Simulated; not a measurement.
Two isomers of C2H9NSSi: A = `CNCS[SiH3]`, B = `CN(C)[SiH2]S`.

Calculated with an electronic-structure code (gas phase, PBE0-D4/def2-TZVP geometries, no zero-point term in ΔE). CCSD(T)/CBS adds triple-zeta CCSD(T) − MP2 to the extrapolated MP2 energy (def2 sets, frozen cores). DFT in def2-TZVPP. B3LYP here is the variant with VWN-RPA as its local correlation; programs differ in this. Each species was taken in one conformer, which may not be the lowest.

Task: Which isomer does CCSD(T)/CBS put lower? Give the gap. (Estimate.)

Result: the program gave: B, by 100.0 kJ/mol.

Task: Give E(B) − E(A) in kJ/mol with PBE0-D4, MP2/def2-TZVPP, HF/def2-TZVPP, B3LYP, CCSD/def2-TZVPP, ωB97M-V, CCSD(T)/def2-TZVPP. (An estimate is asked.)

Result: The calculation gave: PBE0-D4 -93.5, MP2/def2-TZVPP -103.8, HF/def2-TZVPP -104.2, B3LYP -95.3, CCSD/def2-TZVPP -103.7, ωB97M-V -101.1, CCSD(T)/def2-TZVPP -101.2. None reverses the order clearly.

Largest T1 diagnostic: 0.011.

From PBE to PBE0 (25 % exact exchange), in def2-TZVPP and without D4, E(B) − E(A) moves by −6.1 kJ/mol.

Wall times of runs on species here (14 atoms): PBE0-D4/def2-TZVPP single point (2 runs), 3 to 4 s each; CCSD(T)/def2-TZVPP single point (2 runs), 7.1 to 14 min each. They ran on 4 threads of Arm Neoverse V2 or Intel Xeon Platinum 8488C. The hosts were shared, so the times are rough. The program was a development build.
